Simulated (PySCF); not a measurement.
## Telling isomers of C₅H₇ClO₃ apart by NMR

Computational details: coordinates at the GFN2-xTB level, shieldings: GIAO PBE0/pcSseg-1, in PySCF 2.14.0 with density-fitted response routines (equivalent nuclei averaged, gas phase, one conformer, non-relativistic Hamiltonian).

References, each an isolated molecule treated in the same way: TMS for $^{1}$H (σ = 31.72 ppm) and $^{13}$C (σ = 186.93 ppm). Where no couplings were computed, multiplicities follow the n + 1 count of equivalent neighbours, and m marks all less simple cases (inequivalent or close neighbours, rings, F or P nearby). Shifts are as computed. Against solution values, carbons near 30 ppm lie about +3 ppm off and those near 130 ppm about +5 ppm; carbons on Cl a further +6 ppm. Of 1211 compounds with measured shifts, 218 miss one by over three times the rms of a fit or turn the order of signals round; such compounds aren't used in these exercises. Carbons bonded to Cl come out too deshielded.

(1) Tabulate the signals of `CC(=O)OC(=O)CCCl`, `C=C(Cl)COC(=O)OC` and their relative energies.

(2) What is the quickest way to tell CC(=O)OC(=O)CCCl from C=C(Cl)COC(=O)OC?

Results:

(1) 
```json
{"SMILES": "CC(=O)OC(=O)CCCl", "carbon types": "2×C 2×CH2 1×CH3", "δC": "171.4, 169.5, 44.4, 42.5, 24.2", "δH": "3.75 (t, 2H), 2.69 (t, 2H), 2.12 (s, 3H)", "E rel. (kcal/mol)": "0.0"}
{"SMILES": "C=C(Cl)COC(=O)OC", "carbon types": "2×C 2×CH2 1×CH3", "δC": "162.4, 147.1, 118.9, 72.0, 56.8", "δH": "6.03 (br s, 1H), 5.74 (br s, 1H), 4.57 (s, 2H), 3.95 (s, 3H)", "E rel. (kcal/mol)": "22.7"}
```

Energies are electronic energies at PBE0/pcSseg-1 on these geometries, without zero-point or thermal terms, each for the one conformer computed, which needn't be the lowest.

(2) Both give the same number of carbon signals, with the same numbers of each carbon type, so the positions decide. The first has a methyl carbon α to a carbonyl (CH3) at 24.2 ppm, the second a terminal =CH2 carbon at 118.9 ppm. Their most deshielded carbons lie at 171.4 and 162.4 ppm. In the proton spectra the most deshielded non-exchanging signals are 3.75 (t, 2H) and 6.03 (br s, 1H).

Of two timed runs behind this (PBE0/pcSseg-1 NMR shielding; inputs of 16 atoms), the shorter took 33 s of wall time and the longer 65 s, on one thread of Arm Neoverse N1 (where recorded). Some hosts were shared, so the times are rough.
